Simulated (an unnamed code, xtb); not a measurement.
# Two structures of CH6InNO

Structure I: a singlet given by its coordinates. Structure II: `[CH3][In]([NH2])[OH]`, a singlet. Both are gas-phase species (loosely bound parts included), relaxed with B3LYP-D3(BJ)/def2-SVP; the shapes shown needn't be the lowest conformers.

I (Å):

```xyz
10

C    -0.2838   -3.0231   -0.6637
In    1.0499    0.2243   -1.5804
N    -1.0899    0.4166   -0.9050
O     0.1078   -1.7328   -0.2659
H    -1.8041    0.4592   -1.6380
H    -1.3310    1.1605   -0.2440
H     0.6126   -3.6510   -0.7938
H    -0.9244   -3.5092    0.0966
H    -0.8392   -3.0268   -1.6230
H    -0.6582   -1.0448   -0.3385
```

Close contacts (Å): C1–O4 1.41, In2–N3 2.25, In2–O4 2.54, C1–H7 1.10, C1–H8 1.11, C1–H9 1.11, In2–H10 2.46, N3–H5 1.02, N3–H6 1.02, O4–H10 1.03.

II (Å):

```xyz
10

C    -0.8558   -2.7299   -0.6789
In   -1.1261   -1.1203   -2.1057
N    -2.2732   -1.0896   -3.7900
O    -0.0657    0.6008   -2.0828
H     0.1759   -3.1047   -0.7447
H    -1.5557   -3.5472   -0.9005
H    -1.0388   -2.3554    0.3382
H    -3.1299   -1.6366   -3.8274
H    -2.4332   -0.1788   -4.2156
H     0.5708    0.6467   -1.3573
```

Runs give these differences E(II) − E(I): GFN2-xTB +1.296 eV; HF/STO-3G −1.907 eV (at GFN2-xTB geometries); r2SCAN-D4/def2-SVP +0.196 eV (at GFN2-xTB geometries).

Estimate E(II) − E(I) at the level CCSD(T)/def2-SVP + ΔMP2/def2-TZVPP.

Not settled: CCSD(T)/def2-SVP + ΔMP2/def2-TZVPP gives E(II) − E(I) = −0.158 eV, but this leans on the basis-set step: CCSD(T) alone gives +0.056 eV.

Level by level:

| level | geometry | E(II) − E(I) (eV) | departure from the last row (eV) | job, with rough time for the two |
| --- | --- | --- | --- | --- |
| GFN2-xTB | GFN2-xTB | +1.296 | +1.454 | optimisation |
| HF/STO-3G | GFN2-xTB | −1.907 | −1.749 | single point, 0.7 s |
| r2SCAN-D4/def2-SVP | GFN2-xTB | +0.196 | +0.354 | single point, 3.2 s |
| B3LYP-D3(BJ)/def2-SVP | B3LYP-D3(BJ)/def2-SVP | +0.466 | +0.623 | optimisation, 2.4 min |
| HF/def2-SVP | B3LYP-D3(BJ)/def2-SVP | +0.096 | +0.254 | part of the CCSD(T) run |
| MP2/def2-SVP | B3LYP-D3(BJ)/def2-SVP | −0.155 | +0.003 | part of the CCSD(T) run |
| CCSD(T)/def2-SVP | B3LYP-D3(BJ)/def2-SVP | +0.056 | +0.214 | single point |
| CCSD(T)/def2-SVP + ΔMP2/def2-TZVPP | B3LYP-D3(BJ)/def2-SVP | −0.158 |  | single point, 30 s |

GFN2-xTB, r2SCAN-D4/def2-SVP, B3LYP-D3(BJ)/def2-SVP, HF/def2-SVP, CCSD(T)/def2-SVP put the two in the other order. The largest departure from CCSD(T)/def2-SVP + ΔMP2/def2-TZVPP is that of HF/STO-3G, 1.749 eV. The last row adds to CCSD(T) the change of the MP2 difference between the two basis sets, here −0.214 eV, a large step that makes the value less sure.

With harmonic frequencies from B3LYP-D3(BJ)/def2-SVP (ideal gas, rigid rotor, one conformer each, 298.15 K, 1 atm): on the last row, ΔE + ΔZPE = −0.242 eV. A mode under 50 cm⁻¹ makes harmonic enthalpies and free energies unreliable, so none is given.

The correlated steps freeze 7 core orbitals; the filled d shell of In is correlated, in a basis made for valence electrons. Atoms past krypton carry core potentials in the def2 sets, other sets are all-electron and non-relativistic, and no spin–orbit term is included. Run with the unnamed code, xtb 6.7.1; the last row on 2 threads of Arm Neoverse V2 on a shared host.
